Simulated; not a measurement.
Basis-set extrapolation for `CN(C)N[Si](C)(C)C` (PBE0-D4/def2-TZVP geometry, frozen core). Multiplicity 1, RHF reference.

```
                      def2-TZVPP   def2-QZVPP
                 HF  -596.633604  -596.657623
    MP2 correlation    -1.438079    -1.532422
CCSD(T) correlation    -1.581663      not run
```

Energies in hartree. Use E(X) = E(∞) + A·exp(−7.88·√X) for Hartree–Fock and E(X) = E(∞) + B·X^(−2.97) for correlation, with X = 3 and 4, and add CCSD(T) minus MP2 of the smaller set to the MP2 limit.

What is the CCSD(T) energy at the basis-set limit?

HF limit: -596.657623 + (-0.024019) × 0.13774 = -596.66093. MP2 limit: -1.532422 + (-0.094343) × 0.74074 = -1.60231. Higher-order term: -1.581663 − (-1.438079) = -0.14358. Total: -598.40682 hartree, 120.2 kcal/mol below CCSD(T)/def2-TZVPP.

Wall times of runs on this molecule (24 atoms): PBE0-D4/def2-TZVPP single point, 3.9 s; CCSD(T)/def2-TZVPP single point, 74 s. They ran on one NVIDIA H100 GPU, with 4 threads of AMD EPYC 7R13. The hosts and some GPUs were shared, and the program was a development build.
